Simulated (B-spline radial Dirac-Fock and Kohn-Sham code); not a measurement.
Level of theory: Dirac-Fock (average of configuration) total-energy differences with a finite nucleus, the Breit interaction including its frequency dependence, and self-energy and vacuum-polarisation corrections; a radial B-spline solver. Electron correlation is not included.

**Question.** An atom or ion in its tabulated ground configuration has these computed binding energies (the last is its least bound level). Which is it?

```
level  binding energy (eV)
    K             160710.0
   L2              33871.6
   M1              11947.8
   M2              11502.1
   M5               8761.9
   N1               5580.0
 N4,5               4423.5
```

**Answer.** Rf⁶⁴⁺: Z = 104 with 40 electrons, [Kr] 4d4. The hydrogen-like estimate √(E/Ry) = 108.7 for the K level lies 4.7 above Z (screening lowers it, relativity raises it); the outermost level, at 4423.5 eV, points to the charge.

**Question.** An atom or ion in its tabulated ground configuration has these computed binding energies (the last is its least bound level). Which is it?

```csv
level,binding energy (eV)
1s,68829.7
2s,13111.7
2p1/2,12560.5
2p3/2,11304.5
4s,1785.8
4p3/2,1593.8
4d,1424.2
```

**Answer.** Ta³⁴⁺: Z = 73 with 39 electrons, [Kr] 4d3. The hydrogen-like estimate √(E/Ry) = 71.1 for the K level lies 1.9 below Z (screening lowers it, relativity raises it); the outermost level, at 1424.2 eV, points to the charge.

**Question.** An atom or ion in its tabulated ground configuration has these computed binding energies (the last is its least bound level). Which is it?

```
level  binding energy (eV)
   L2              23242.5
   M3               5001.8
   N4               1176.5
   N6                750.9
   O1                651.6
   O3                506.0
   P1                284.1
```

**Answer.** Am¹⁵⁺: Z = 95 with 80 electrons, [Xe] 4f14 5d10 6s2.

**Question.** An atom or ion in its tabulated ground configuration has these computed binding energies (the last is its least bound level). Which is it?

| level | binding energy (eV) |
| --- | --- |
| 2p3/2 | 12526.6 |
| 3s | 3809.3 |
| 3d3/2 | 2626.5 |
| 4p1/2 | 921.9 |
| 4f5/2 | 335.9 |
| 5p1/2 | 297.2 |
| 5p3/2 | 274.9 |

**Answer.** Hg¹²⁺: Z = 80 with 68 electrons, [Xe] 4f14.

**Question.** Identify the element and charge state from the binding energies below (tabulated ground configuration; the least bound level is included).

```
level  binding energy (eV)
   1s              70935.4
2p1/2              12962.9
   3s               4212.8
3p1/2               3966.6
   4s               1819.6
4p3/2               1620.0
   4d               1443.5
```

**Answer.** W³⁴⁺: Z = 74 with 40 electrons, [Kr] 4d4. The hydrogen-like estimate √(E/Ry) = 72.2 for the K level lies 1.8 below Z (screening lowers it, relativity raises it); the outermost level, at 1443.5 eV, points to the charge.
